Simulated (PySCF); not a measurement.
Constitutional and geometric isomers with formula C2H4N2. Isolated molecules, 0 K electronic values unless said otherwise. One relaxed conformer stands for each flexible species; it need not be the lowest. Strings in code marks are SMILES.

All values below come from PySCF with B3LYP-D3(BJ)/def2-TZVP. All candidates: neutral, multiplicity 1. B3LYP has the VWN-RPA correlation part, as in Gaussian. 

| Property | Value |
|---|---|
| HOMO–LUMO gap | 5.29 eV |
| HOMO | -7.58 eV |
| LUMO | -2.30 eV |

Question: Which member has these values?
A. `N=C=CN`
B. `[H]/N=C\N=C` (C–N–C–N torsion 68°)
C. `CNC#N`
D. `[H]/N=C\C=N/[H]` (N–C–C–N torsion 180°)

Answer: D, `[H]/N=C\C=N/[H]` (N–C–C–N torsion 180°). The others give `N=C=CN`: 4.95 eV, -5.62 eV, -0.67 eV; `[H]/N=C\N=C` (C–N–C–N torsion 68°): 5.75 eV, -7.32 eV, -1.56 eV; `CNC#N`: 7.25 eV, -7.28 eV, -0.02 eV
